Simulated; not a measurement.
Reactions of C5H10S (`C=CCSCC`).

Program: an electronic-structure code. Geometries: PBE0-D4/def2-TZVP. ΔE: electronic, gas phase. CCSD(T)/CBS is the MP2 limit (def2-TZVPP, def2-QZVPP) plus CCSD(T) − MP2 in def2-TZVPP, frozen cores. This one scheme is used for every species. DFT in def2-TZVPP. B3LYP here is the variant with VWN-RPA as its local correlation; programs differ in this. Triplets are unrestricted, without spin–orbit coupling. Each species was taken in one conformer, which may not be the lowest.

```
                                                      reaction  ωB97X-V (kJ/mol)  ωB97M-V (kJ/mol)  HF/CBS(def2) (kJ/mol)  B3LYP-D4 (kJ/mol)  CCSD(T)/CBS(def2) (kJ/mol)
                 `C=CCSCC` + `O[SiH3]` → `C=CCO[SiH3]` + `CCS`                46                49                     27                 47                          54
                      `C=CCSCC` → `C=CSCC` + `[CH2]` (triplet)               445               437                    291                425                         436
`C=CCSCC` + `[OH][AlH][OH]` → `C[CH2][Al]([OH])[OH]` + `C=CCS`               -19               -22                    -26                -21                         -20
                             `C=CCSCC` + H₂S → `CCSCS` + `C=C`                34                34                     29                 34                          34
```

Largest T1 diagnostic: 0.012, for `[OH][AlH][OH]`.

Wall-clock times of runs on species here: PBE0-D4/def2-TZVP vibrational analysis (10 runs), 1.9 s to 3.1 min each. They ran on 2 to 4 threads of various AMD EPYC, Arm Neoverse and Intel Xeon processors (where recorded), plus one NVIDIA H100 GPU for one of the runs. Some shared hosts and GPUs; development build.
